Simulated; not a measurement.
adamantane-like cage (HSi)3(but-3-enylSi)O6 (charge 0, multiplicity 1)

Method: PBE-D3(BJ)/def2-SVP // B3LYP-D3(BJ)/def2-SVP run with an electronic-structure code.

The HOMO comes out as -6.37 eV and the dipole moment is 0.99 D. The LUMO is -0.75 eV and the HOMO–LUMO gap comes out as 5.62 eV. The total energy comes out as -1766.2217 Ha.

```xyz
24

Si     0.2112    -0.5712    -0.3518
Si     0.1028    -2.6080    -2.3683
Si    -1.8570    -0.5275    -2.3430
Si    -1.8811    -2.5370    -0.3118
O      1.0270    -1.6213    -1.3807
O     -0.8045     0.3205    -1.3570
O     -0.8270    -1.5545     0.5386
O     -2.7466    -1.5075    -1.3132
O     -0.9164    -3.4493    -1.3362
O     -0.8940    -1.5732    -3.2326
H      0.9053    -3.4834    -3.2251
H     -2.6930     0.3365    -3.1791
H     -2.7370    -3.3544     0.5506
C      1.2903     0.4839     0.7007
C      0.4853     1.4808     1.5622
C      1.3681     2.3400     2.4215
C      1.4532     3.6704     2.3479
H      1.9947     1.0227     0.0446
H      1.9013    -0.1804     1.3363
H     -0.1365     2.1167     0.9112
H     -0.2115     0.9116     2.2035
H      1.9929     1.8038     3.1484
H      2.1226     4.2391     2.9987
H      0.8498     4.2418     1.6345
```
Charge 0, spin multiplicity 1.
